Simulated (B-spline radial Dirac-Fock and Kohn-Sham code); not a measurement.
# Cross section and asymmetry of the 6p3/2 subshell of Sg⁺

System: seaborgium as Sg⁺, configuration [Rn] 5f14 6d3 7s2 (predicted ground configuration). The computed 6p3/2 threshold is 50.53 eV; without correlation, outer thresholds are uncertain by 1 to 2 eV. With an open shell the threshold is an average over the terms of the final ion.

The run's input, task.json:

```json
{"items": [{
  "Z": 106,
  "q": 1,
  "cfg": [[1, 0, 2], [2, 0, 2], [2, 1, 6], [3, 0, 2], [3, 1, 6], [3, 2, 10], [4, 0, 2], [4, 1, 6], [4, 2, 10], [4, 3, 14], [5, 0, 2], [5, 1, 6], [5, 2, 10], [5, 3, 14], [6, 0, 2], [6, 1, 6], [6, 2, 3], [7, 0, 2]],
  "A": 269,
  "rrms": 5.9666,
  "do": ["binding", "quiet", "photo", "scan"],
  "hv": [21.22, 54.9, 80, 258.0, 600, 986.0, 1000, 2000, 2240.0, 2560.0, 2770.0, 4630.0, 8047.8, 9310.0, 12000, 17479.3]
}]}
```

Run with: `python xray_run.py task.json out`

Model: Dirac-Hartree-Slater photoionisation with all multipoles and Dirac-Fock thresholds. Program: an atomic code on a B-spline grid. Interchannel coupling and autoionising resonances are not included, so magnitudes near threshold are approximate.

Q: How do σ and β run from threshold to 400 eV kinetic energy?

A: The cross section shows no minimum in this range. It is largest at the lowest energy, 3.53 Mb. β ranges from -0.41 (at 204.6 eV) to 1.91.

```
kinetic energy (eV)  σ (Mb)      β
                1.5    3.53   1.49
                1.9    3.48   1.54
                2.3    3.41   1.59
                2.9    3.33   1.64
                3.7    3.23   1.69
                4.6    3.10   1.75
                5.7    2.95   1.79
                7.2    2.77   1.84
                9.0    2.55   1.87
               11.2    2.30   1.90
               14.0    2.02   1.91
               17.5    1.72   1.90
               21.9    1.42   1.85
               27.4    1.13   1.76
               34.2   0.866   1.61
               42.8   0.640   1.39
               53.5   0.462   1.09
               66.9   0.328   0.74
               83.7   0.241   0.36
              104.7   0.181   0.02
              130.9   0.138  -0.24
              163.6   0.107  -0.39
              204.6  0.0834  -0.41
              255.8  0.0662  -0.34
              319.9  0.0527  -0.20
              400.0  0.0414  -0.02
```
